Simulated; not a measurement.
Results of a calculation; reference values are marked as such.
Question: These are the eigenvalues of the occupied orbitals of an atom or ion with whole-number occupations (eV). Code: a radial shooting solver on a logarithmic mesh with Libxc functionals. Model: scalar-relativistic Kohn-Sham, r2SCAN, spin-polarised, spherical densities, finite nucleus; meta-GGA in the generalised Kohn-Sham scheme; Fermi nuclear charge, rms radius of each element as measured or else 0.836 A^(1/3) + 0.57 fm.

1s up: -99047.01
1s down: -99044.90
2s up: -20456.99
2s down: -20456.49
2p up: -17858.99
2p down: -17857.66
3s up: -7142.387
3s down: -7141.245
3p up: -6395.042
3p down: -6393.551
3d up: -5695.687
3d down: -5694.094
4s up: -3496.103
4s down: -3484.952
4p up: -3212.476

Which element is it, and in what charge state? The configuration may be excited. Open shells, if any, are filled with parallel spins first.

Answer: Z = 85, astatine, charge +54: At54+ in [Ar] 3d10 4s2 4p1. The list shows which subshells hold electrons but not how many an open one holds; the 1s level, -3639.9 hartree, gives Z - s = 85.3 by -(Z - s)^2/2, which with screening and relativity narrows Z to a few neighbours, and the depths of the outer levels then fix element, charge and occupations together.

Timing: the run behind this needed 0.14 s on one thread (processor not recorded).
